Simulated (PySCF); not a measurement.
Diatomics of Cs with the halogens

CCSD(T) with double-zeta basis sets in PySCF, for the lowest determinant that a PBE0 search found; no spin–orbit coupling. De refers to high-spin ground-configuration atoms.

```tsv
M	basis	reference, frozen orbitals	state (unpaired electrons)	Re (Å)	ωe (cm⁻¹)	De (eV)
F	def2-SVP	RHF, 1	singlet (closed shell)	2.425	367	4.18
Cl	def2-SVPD	RHF, 5	singlet (closed shell)	3.054	199	4.19
Br	def2-SVP	RHF, 9	singlet (closed shell)	3.172	153	3.59
I	def2-SVP	RHF, 4	singlet (closed shell)	3.433	117	3.16
At	def2-SVP	RHF, 4	singlet (closed shell)	3.527	100	2.99
```

The shortest bond is that of CsF (2.425 Å), the longest that of CsAt (3.527 Å).

The rows differ in basis set, which adds steps of its own.

Down a group the atoms grow and get heavier, so bonds lengthen and wavenumbers fall; this series shows no clear exception.

Correlated steps freeze the inner cores (1 to 9 orbitals); shallow outer-core shells are correlated. Correlated levels converge slowly with the basis: in double zeta they bind strong bonds too weakly, by up to about 1 eV, and carry superposition errors of some tenths. Spin–orbit coupling is left out, which matters for elements this heavy, above all for dissociation energies. Where the molecule has an RHF reference, its open-shell atoms are computed with UHF.
